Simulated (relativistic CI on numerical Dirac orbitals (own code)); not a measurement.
**One change at a time: Bk91+**

Base calculation: Dirac-Coulomb-Breit CI, KLI orbitals optimised for each configuration, QED by a radiative potential, unscaled Slater integrals.

Configurations in the expansion (outside the closed core 1s2): 2s2.2p2, 2s.2p3, 2p4, 2s2.2p.3s, 2s2.2p.3p, 2p3.3s, 2s2.2p.3d, 2p3.3p, 2p3.3d, 2s.2p2.3s, 2s.2p2.3p, 2s.2p2.3d, 2s2.2p.4s, 2s2.2p.4p, 2s2.2p.4d, 2s2.2p.4f, 2s2.3s2, 2s2.3s.3p, 2s2.3s.3d, 2s2.2p.5s, 2s2.3p2, 2s2.2p.5p, 2s2.2p.5d, 2s2.2p.5f, 2s2.2p.5g, 2s2.3p.3d, 2s.2p2.4s, 2s.2p.3s2, 2s.2p2.4p, 2s2.3d2, 2s.2p2.4d, 2s.2p2.4f, 2s.2p.3s.3p, 2s.2p.3s.3d, 2s.2p.3p2, 2s.2p.3p.3d. Levels of other configurations are missing.

The lowest level and the first level of each name with at least 55 % of one term (blank where a level has no safe partner in the second run):

| Level | Base (eV) | Shift (eV) |
| --- | --- | --- |
| 2s2.2p2 3P_0 | 0.0 | 0.0 |
| 2s2.2p2 3P_1 | 5203.7 | +0.2 |
| 2s2.2p2 1D_2 | 5219.1 | +0.2 |
| 2s2.2p2 3P_2 | 10485.5 | +0.4 |
| 2s2.2p2 1S_0 | 10581.0 | +0.4 |
| 2s.2p3 3D°_3 | 10909.4 | +0.6 |
| 2s.2p3 3P°_0 | 11021.1 | +0.5 |
| 2s.2p3 1D°_2 | 11056.4 | +0.6 |
| 2s.2p3 3P°_1 | 11063.7 | +0.5 |
| 2p4 3P_2 | 11573.0 | +1.2 |
| 2p4 1S_0 | 11670.6 | +1.3 |
| 2p4 3P_1 | 16818.0 | +1.0 |
| 2p4 1D_2 | 16833.5 | +1.0 |
| 2s2.2p.3s 3P°_0 | 20331.6 | -2.0 |
| 2s2.2p.3s 3P°_1 | 20334.9 | -2.0 |
| 2s2.2p.3p 3D_1 | 20467.7 | -1.7 |
| 2s2.2p.3p 3P_0 | 20552.3 | -1.2 |
| 2s.2p2.3s 3P_0 | 20855.5 | -1.9 |
| 2s2.2p.3d 3F°_2 | 22129.6 | -2.0 |
| 2p4 3P_0 | 22157.3 | +0.8 |
| 2s2.2p.3s 3P°_2 | 25639.7 | -0.7 |
| 2s2.2p.3s 1P°_1 | 25653.5 | -0.8 |

At this charge energies of transitions that change n are usually good to better than 1 %, and those within a shell (Δn = 0) to a few per cent.

Question: One thing was changed in a second run, which moved the levels as shown. Which?
A. one mean potential for all configurations
B. QED terms removed
C. P86 correlation estimate
D. configuration mixing switched off
E. Breit term removed

Answer: A. One mean potential for all configurations. One potential for all configurations removes the relaxation of the orbitals, which moves whole configurations and changes the integrals a little.

LS names give the leading component of a level, which can be under half, so a name can repeat, a term be missing and a line seem to break the LS rules.

Run times: of two timed runs behind this, the shorter took 2.3 s of wall time and the longer 2.8 s, on one thread (processor not recorded).
